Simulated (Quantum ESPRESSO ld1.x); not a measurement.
Results of a calculation; reference values are marked as such.
The astatine ion At4+, configuration [Hg] 6p1 (the NIST ground configuration). Level of theory: Dirac Kohn-Sham, PW91, spin-unpolarised, spherical densities, point nucleus; open shells fill j = l - 1/2 first (ld1.x of Quantum ESPRESSO 7.5).

Spin-orbit splittings of the eigenvalues, e(l+1/2) - e(l-1/2), with zeta = 2 splitting/(2l+1) and mean radii in bohr:

shell  occ.  splitting (eV)  zeta (eV)  <r> j=l-1/2  <r> j=l+1/2
2p        6            2601       1734      0.05195      0.06125
3p        6           586.5      391.0       0.1559       0.1728
3d       10           123.3      49.31       0.1498       0.1548
4p        6           146.5      97.66       0.3632       0.3983
4d       10           27.31      10.92       0.4000       0.4110
4f       14           6.499      1.857       0.4148       0.4207
5p        6           29.93      19.96       0.8339       0.9189
5d       10               ?          ?        1.090        1.125
6p        1           4.648      3.098        2.041        2.237

Estimate the 5d splitting.

Answer. 3.992 eV (zeta = 1.597 eV).

Time and hardware: the calculation behind this needed 0.89 s on one thread (processor not recorded).
